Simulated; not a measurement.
B(H)3(SMe2) cation (C2H9BS), SMILES B.CSC (of its parts, which are bonded in the computed structure), charge +1, multiplicity 2.

Coordinates come from a B3LYP-D3(BJ)/def2-SVP optimisation. The spin state was assumed, not searched. The isomer is the one that the SMILES or the coordinates give; other isomers of the formula were not compared.

Two levels are set side by side: PBE/def2-SVPD and CAM-B3LYP/def2-SVPD. Energy differences of separate SCF runs at the same geometry; the states with an electron removed or added have multiplicity 1 and 1. Differences are taken from unrounded values.

```
quantity                         CAM-B3LYP
-------------------------------  ---------
vertical ionisation energy (eV)      15.46
vertical electron affinity (eV)       7.40
```

Task: What does PBE give, and how far is it from CAM-B3LYP? (The exact figures need the calculation; the answer reports its results.)

Result: 
```json
[
 {"quantity": "vertical ionisation energy (eV)", "PBE": "14.97", "PBE minus CAM-B3LYP": "-0.49"},
 {"quantity": "vertical electron affinity (eV)", "PBE": "7.32", "PBE minus CAM-B3LYP": "-0.08"}
]
```
